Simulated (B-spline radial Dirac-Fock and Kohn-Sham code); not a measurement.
# Electron momentum distribution of Bh³⁷⁺: Compton profiles

System: Bh³⁷⁺, [Xe] 4f14 5d2 (predicted ground configuration).

The computed values come from a radial atomic solver: the impulse approximation on Dirac-Fock orbitals of the configuration average with a finite nucleus. pz is in atomic units of momentum; subshell profiles are per electron, for a selection of subshells; open shells are spread over both j values by their weights.

| pz | J total | J 2s1/2 | J 3s1/2 | J 5s1/2 | J 5d5/2 |
| --- | --- | --- | --- | --- | --- |
| 0 | 3.215 | 0.0209 | 0.0461 | 0.153 | 0.0877 |
| 0.4 | 3.207 | 0.0209 | 0.0460 | 0.150 | 0.0877 |
| 0.5 | 3.202 | 0.0209 | 0.0460 | 0.148 | 0.0877 |
| 0.6 | 3.196 | 0.0209 | 0.0459 | 0.145 | 0.0877 |
| 0.8 | 3.181 | 0.0209 | 0.0458 | 0.140 | 0.0877 |
| 1 | 3.162 | 0.0209 | 0.0456 | 0.133 | 0.0877 |
| 1.2 | 3.137 | 0.0208 | 0.0454 | 0.125 | 0.0877 |
| 1.4 | 3.108 | 0.0208 | 0.0452 | 0.116 | 0.0876 |
| 1.6 | 3.074 | 0.0208 | 0.0449 | 0.107 | 0.0874 |
| 1.8 | 3.034 | 0.0208 | 0.0446 | 0.0971 | 0.0871 |
| 2 | 2.990 | 0.0207 | 0.0442 | 0.0875 | 0.0867 |
| 2.5 | 2.862 | 0.0207 | 0.0432 | 0.0650 | 0.0844 |
| 3 | 2.713 | 0.0206 | 0.0420 | 0.0468 | 0.0799 |
| 4 | 2.399 | 0.0203 | 0.0390 | 0.0264 | 0.0634 |
| 5 | 2.121 | 0.0199 | 0.0356 | 0.0217 | 0.0414 |
| 7 | 1.727 | 0.0191 | 0.0279 | 0.0191 | 0.0121 |
| 10 | 1.234 | 0.0174 | 0.0169 | 0.00597 | 0.00735 |
| 15 | 0.6597 | 0.0139 | 0.00620 | 0.00310 | 0.00245 |
| 20 | 0.3908 | 0.0102 | 0.00360 | 0.00130 | 0.000679 |
| 30 | 0.1638 | 0.00453 | 0.00311 | 0.000312 | 0.000503 |
| 40 | 0.08191 | 0.00171 | 0.00153 | 0.000215 | 0.000197 |
| 60 | 0.02808 | 0.000496 | 0.000187 | 2.46e-05 | 2.10e-05 |
| 100 | 0.007240 | 0.000403 | 9.69e-05 | 8.83e-06 | < 1e-6 |

J(0) = 3.215. The 5p3/2 subshell gives the largest part, 14 %.

Mean momentum ⟨p⟩ by subshell (a.u.): 1s1/2 155, 2s1/2 54.8, 2p1/2 70.1, 2p3/2 49.5, 3s1/2 26.1, 3p1/2 31.0, 3p3/2 24.9, 3d3/2 29.8, 3d5/2 28.3, 4s1/2 14.2, 4p1/2 16.0, 4p3/2 13.6, 4d3/2 15.4, 4d5/2 14.8, 4f5/2 16.6, 4f7/2 16.3, 5s1/2 8.26, 5p1/2 9.01, 5p3/2 8.04, 5d3/2 8.74, 5d5/2 8.50.
